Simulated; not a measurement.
Consider the homolysis of the F–Sn bond: `[CH3][SnH]([F])[I]` → F• + `[CH3][SnH][I]`•.

Calculated with an electronic-structure code (gas phase, PBE0-D4/def2-TZVP geometries, no zero-point term in ΔE). CCSD(T)/CBS is the MP2 limit (def2-TZVPP, def2-QZVPP) plus CCSD(T) − MP2 in def2-TZVPP, frozen cores. This one scheme is used for every species, atoms too. DFT in def2-TZVPP. B3LYP here is the variant with VWN-RPA as its local correlation; programs differ in this. HSE06 is defined as in plane-wave codes. Open shells (•) are unrestricted, without spin–orbit coupling. Spin–orbit coupling would lower the free atoms: a little for F. Elements past krypton have def2 core potentials. For I, Sn outer-core shells are correlated without core-valence functions, so the limit isn't a true one: a few kJ/mol of doubt a bond, and 10 to 20 or more in all where bonds break to atoms.

```
             level  ΔE (kJ/mol)  difference from CCSD(T)/CBS
       LDA (SPW92)        573.3                         64.1
            PBE-D4        498.0                        -11.2
         revPBE-D4        476.6                        -32.6
           BLYP-D4        485.5                        -23.7
         r2SCAN-D4        484.2                        -25.0
            B97M-V        496.0                        -13.2
           PBE0-D4        476.2                        -33.0
          B3LYP-D4        477.8                        -31.4
        r2SCANh-D4        475.2                        -34.0
        r2SCAN0-D4        462.1                        -47.1
          HSE06-D4        475.7                        -33.5
          BHLYP-D4        452.1                        -57.1
      CAM-B3LYP-D4        493.0                        -16.2
            B2PLYP        484.8                        -24.4
          PBE-QIDH        481.3                        -27.9
               PBE        495.5                        -13.7
            revPBE        470.6                        -38.6
              BLYP        480.5                        -28.7
            r2SCAN        483.5                        -25.7
              PBE0        474.1                        -35.1
             B3LYP        474.0                        -35.2
           r2SCANh        474.4                        -34.8
             HSE06        473.7                        -35.5
             BHLYP        449.3                        -59.9
         CAM-B3LYP        490.7                        -18.5
           LC-ωPBE        498.5                        -10.7
RPA@PBE/def2-TZVPP        442.7                        -66.5
       HF/def2-SVP        317.6                       -191.6
      MP2/def2-SVP        483.0                        -26.2
     CCSD/def2-SVP        447.3                        -61.9
     HF/def2-TZVPP        332.8                       -176.4
    MP2/def2-TZVPP        513.9                          4.7
SCS-MP2/def2-TZVPP        499.6                         -9.6
   CCSD/def2-TZVPP        470.9                        -38.3
     HF/def2-QZVPP        337.4                       -171.8
    MP2/def2-QZVPP        531.0                         21.8
SCS-MP2/def2-QZVPP        517.0                          7.8
      HF/CBS(def2)        338.1                       -171.1
     MP2/CBS(def2)        541.0                         31.8
    CCSD/CBS(def2)        498.0                        -11.2
       CCSD(T)/CBS        509.2                            0
```

Largest T1 diagnostic among the species: 0.013.

From BLYP to BHLYP (50 % exact exchange), in def2-TZVPP and without D4, ΔE moves by −31.3 kJ/mol: exact exchange takes away binding that semilocal exchange gives to molecules. In def2-TZVPP, CCSD(T) changes the Hartree–Fock value by +149.4 kJ/mol (the triples alone add +11.2 kJ/mol) and MP2 changes it by +181.1 kJ/mol; breaking electron pairs costs correlation energy, which Hartree–Fock lacks. The D4 term adds +3.8 kJ/mol with B3LYP and +2.2 kJ/mol with PBE0; it sums over pairs of atoms, weighted by their polarisabilities, and B3LYP, whose exchange is more repulsive, gets the larger term.

CCSD(T)/CBS has its own doubt, a few kJ/mol and more with outer-core shells, so smaller differences from it don't rank the levels.

Wall times of runs on species here (7 to 8 atoms): LC-wPBE/def2-TZVPP single point, 1.7 s; PBE-D4/def2-TZVPP single point (2 runs), 1.5 to 2.8 s each; BHLYP-D4/def2-TZVPP single point (2 runs), 2 to 5.5 s each; r2SCAN0-D4/def2-TZVPP single point (2 runs), 2.8 to 8.5 s each; MP2/def2-QZVPP single point (2 runs), 11 to 16 s each; CCSD(T)/def2-TZVPP single point (2 runs), 1.9 to 6.3 min each. They ran on 4 threads of Intel Xeon Platinum 8488C (where recorded). Some hosts were shared with other jobs. The program was a development build.
